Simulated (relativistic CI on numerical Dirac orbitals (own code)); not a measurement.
**Energy levels of No³⁺**

Method of calculation: Dirac-Coulomb-Breit CI, orbitals from a KLI potential per configuration, a model potential for QED, valence Slater integrals scaled by 0.85, P86 correlation energy added to each configuration (own radial code, finite nucleus).

Configuration list (outside the closed core [Xe] 4f14 5d10 6s2): 5f13.6p6, 5f12.6p6.7s, 5f12.6p6.6d, 5f12.6p6.7p, 5f13.6p5.6d, 5f12.6p6.5g, 5f14.6p5, 5f12.6p6.8s, 5f12.6p6.7d, 5f12.6p6.6f, 5f13.6p5.6f, 5f12.6p6.8p, 5f13.6p5.7s, 5f12.6p6.9s, 5f12.6p6.8d, 5f12.6p6.7f, 5f12.6p6.9p, 5f11.6p6.6d.7p, 5f11.6p6.7s.7p, 5f13.6p5.7p, 5f13.6p5.8s, 5f13.6p5.7d, 5f11.6p6.6f.7s. Double excitations out of closed p, d and f shells are left out; levels of such configurations are missing from the list, as are those of other unlisted configurations, and high levels can miss mixing partners.

The lowest level is 5f13.6p6 2F°_7/2, with 100 % of that term; Hund's rules for 5f13.6p6 give 2F° with J = 7/2, in agreement.

```
No.  Configuration  Term     J  E (cm⁻¹)    %  Next component (%)
  1       5f13.6p6   2F°   7/2       0.0  100                    
  2       5f13.6p6   2F°   5/2   18025.0  100                    
  3    5f12(3H).6d    4F   9/2   75942.4   77               14 4G
  4    5f12(3H).6d    2K  15/2   80917.8   52               37 4K
  5    5f12(3H).6d    4G  11/2   81305.0   59               21 4H
  6    5f12(3F).6d    4F   7/2   81659.0   36               26 2F
  7    5f12(1G).6d    2F   5/2   83769.9   32               23 4D
  8    5f12(3H).7s    4H  13/2   83870.4   36   34 5f12.6p6.6d 4H
  9    5f12(1G).6d    2H   9/2   85515.8   24               24 4G
 10    5f12(3H).6d    4G  11/2   85530.4   25   21 5f12.6p6.7s 2H
 11    5f12(3H).6d    4K  17/2   86125.8   96                3 2L
 12    5f12(3H).7s    4H  13/2   86369.0   50   19 5f12.6p6.6d 2I
 13    5f12(3H).7s    2H  11/2   87493.8   38               17 4H
 14    5f12(3H).6d    2F   7/2   88883.7   24               23 4F
 15    5f12(3F).7s    4F   9/2   89385.0   55               31 2G
 16    5f12(1G).7s    2G   7/2   90685.8   23               22 2F
 17    5f12(3H).6d    4I  15/2   90734.7   83               17 2K
 18    5f12(1D).6d    2D   3/2   91045.3   61               16 4D
 19    5f12(3F).6d    4H  13/2   91058.8   47               33 2I
 20    5f12(3H).6d    2G   9/2   91201.0   29               28 4F
 21    5f12(3H).6d    2H  11/2   91415.3   42               37 4G
 22    5f12(1D).6d    2F   5/2   91702.4   29               28 4P
 23    5f12(3H).6d    2H  11/2   93098.1   39               24 4G
 24    5f12(3F).6d    4D   7/2   93459.3   26               23 2F
 25    5f12(3F).6d    2G   9/2   93805.2   38               26 4F
 26    5f12(3H).6d    4H  13/2   95973.8   58               34 2I
 27    5f12(1G).6d    2D   3/2   96156.9   36               23 2P
 28    5f12(3F).6d    4G   5/2   96386.8   29               26 4F
 29    5f12(3H).6d    2F   7/2   97058.1   28               23 2G
 30    5f12(3H).6d    4K  13/2   98223.1   60               22 2K
 31    5f12(3F).6d    4F   5/2   99024.3   39               22 2F
 32    5f12(1D).6d    2G   7/2  100002.5   27               24 2F
 33    5f12(3F).6d    4D   5/2  100091.5   25   18 5f12.6p6.7s 2D
 34    5f12(3H).6d    4H   9/2  100425.9   41               35 2G
 35    5f12(3F).6d    4F   3/2  101161.2   26               25 4D
 36    5f12(1D).6d    2P   1/2  101214.3   41               25 4D
 37    5f12(3H).6d    4I  11/2  101497.7   28               26 2H
 38    5f12(1D).7s    2D   5/2  102628.8   26   15 5f12.6p6.6d 2D
 39    5f12(3F).6d    4D   3/2  102732.3   23   18 5f12.6p6.7s 2D
 40    5f12(3F).6d    4G   7/2  103166.6   36               24 2F
 41    5f12(3H).7s    4H  11/2  103376.5   26   22 5f12.6p6.6d 2H
 42    5f12(1D).6d    2F   7/2  103443.0   37               16 2G
 43    5f12(3H).7s    4H   9/2  103572.2   41               22 2H
 44    5f12(3H).6d    2I  11/2  104041.9   22               22 4I
 45    5f12(3F).6d    2G   9/2  104087.9   34               27 2H
```

Energies count from the lowest computed level; ° marks odd parity. Percentages are summed over parent terms; the parents shown are those of the largest component, closed shells are left out there.

The mean weight of the leading LS term, summed over parents, in these 45 levels is 42 %, and that of the leading jj configuration (from the same eigenvectors) 68 %, so jj coupling describes them better and the LS labels are nominal.

Correlation outside the listed configurations is missing or only estimated: errors of thousands of cm⁻¹ between configurations and terms are usual at this charge. Rates and lifetimes follow the computed energies and can be off by large factors. The fine structure of a lone outer electron comes out too small, for d and f at times inverted, and misplaced configurations move strength between like terms.

LS names give the leading component of a level, which can be under half, so a name can repeat, a term be missing and a line seem to break the LS rules.

Cost: the run behind this took 9.6 s on one thread of Arm Neoverse V1. The host was shared with other jobs, which can slow a run.
